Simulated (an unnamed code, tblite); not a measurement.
Species of one formula, CH7B6⁻ (singlet), each relaxed with PBE-D4/def2-SVPD in the unnamed code.

The xTB rows come from tblite. HSE06 is defined as in plane-wave codes, on full-range PBE exchange. Correlated methods freeze 7 core orbitals.

Other spin states weren't relaxed.

A: [closo-2-CB6 (H on C)]- (CH7B6⁻)

B: [closo-1-CB6 (H on C)]- (CH₇B₆⁻)

Task: Estimate which lies lowest at each level, and how far above it the others are (kJ/mol).

Result: 
```json
{"level": "GFN1-xTB", "A": "0.0", "B": "94.4"}
{"level": "GFN2-xTB", "A": "0.0", "B": "86.6"}
{"level": "HF/STO-3G", "A": "0.0", "B": "145.6"}
{"level": "HF/def2-SVPD", "A": "0.0", "B": "146.3"}
{"level": "HF/def2-TZVPD", "A": "0.0", "B": "145.8"}
{"level": "PBE-D4/def2-TZVPD", "A": "0.0", "B": "116.8"}
{"level": "revPBE-D4/def2-TZVPD", "A": "0.0", "B": "116.5"}
{"level": "r2SCAN-D4/def2-TZVPD", "A": "0.0", "B": "122.1"}
{"level": "PBE0-D4/def2-TZVPD", "A": "0.0", "B": "123.8"}
{"level": "HSE06-D4/def2-TZVPD", "A": "0.0", "B": "123.8"}
{"level": "CAM-B3LYP-D4/def2-TZVPD", "A": "0.0", "B": "127.2"}
{"level": "MP2/def2-SVPD", "A": "0.0", "B": "131.6"}
{"level": "MP2/def2-TZVPD", "A": "0.0", "B": "128.0"}
{"level": "CCSD/def2-SVPD", "A": "0.0", "B": "133.0"}
{"level": "CCSD(T)/def2-SVPD", "A": "0.0", "B": "130.8"}
```
Point groups (tolerance 0.1 Å): A not assigned, B C5v.

Cost (inputs of 14 atoms) on Intel Xeon at 2.6 GHz, for example: CCSD(T)/def2-SVPD single point in the unnamed code (2 runs), 32 s each on 4 threads. Each time covers all that its run computed. The hosts were shared, and the unnamed code was a development build.
